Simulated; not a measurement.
Consider the redistribution: `CC1=CC(C(F)(F)F)=[O+][Ti-]([OH])([OH])([OH])[O]1` + `[F][Ti]([F])([F])[SeH]` → `[OH][Ti]([OH])([OH])[SeH]` + `CC1=CC(C(F)(F)F)=[O+][Ti-]([F])([F])([F])[O]1`.

Computed with an electronic-structure code on PBE0-D4/def2-TZVP structures; ΔE is electronic, products minus reactants. CCSD(T)/CBS is the MP2 limit (def2-TZVPP, def2-QZVPP) plus CCSD(T) − MP2 in def2-TZVPP, frozen cores. DFT in def2-TZVPP. HSE06 is defined as in plane-wave codes. For Se, Ti outer-core shells are correlated without core-valence functions, which leaves a few kJ/mol of doubt a bond. Scalar relativity is left out up to krypton. Each species was taken in one conformer, which may not be the lowest.

| level | ΔE (kJ/mol) | difference from CCSD(T)/CBS |
| --- | --- | --- |
| revPBE-D4 | -5.4 | 8.6 |
| r2SCAN-D4 | -8.4 | 5.6 |
| r2SCANh-D4 | -9.8 | 4.2 |
| revPBE | -7.4 | 6.6 |
| BLYP | -7.8 | 6.2 |
| HSE06 | -12.0 | 2.0 |
| BHLYP | -16.2 | -2.2 |
| CAM-B3LYP | -14.3 | -0.3 |
| RPA@PBE/def2-TZVPP | -4.2 | 9.8 |
| CCSD(T)/def2-SVP | -13.5 | 0.5 |
| CCSD(T)/CBS | -14.0 | 0 |

Largest T1 diagnostic among the species: 0.023, so the coupled-cluster value is less sure than usual.

Leaving LDA and LC-ωPBE aside and taking each functional with its dispersion term where it has one, the values, not all of them listed here, spread over 10.6 kJ/mol, from BHLYP-D4 to revPBE-D4. LDA lies −3.4 kJ/mol from PBE without D4. From PBE to PBE0 (25 % exact exchange), in def2-TZVPP and without D4, ΔE moves by −4.0 kJ/mol. In def2-TZVPP, CCSD(T) changes the Hartree–Fock value by +14.0 kJ/mol (the triples alone add +3.0 kJ/mol) and MP2 changes it by +15.3 kJ/mol.

CCSD(T)/CBS has its own doubt, a few kJ/mol and more with outer-core shells, so smaller differences from it don't rank the levels.

Wall-clock times of runs on species here (6 to 21 atoms): revPBE-D4/def2-TZVPP single point (4 runs), 2.3 to 2.6 s each on 4 to 11 threads, plus one NVIDIA H100 GPU for 2 of the runs; PBE0-D4/def2-TZVP vibrational analysis (2 runs), 1.9 to 2.7 min each on 4 threads. They ran on AMD EPYC 7R13 or Arm Neoverse V2. The hosts were shared, so the times are rough. The program was a development build.
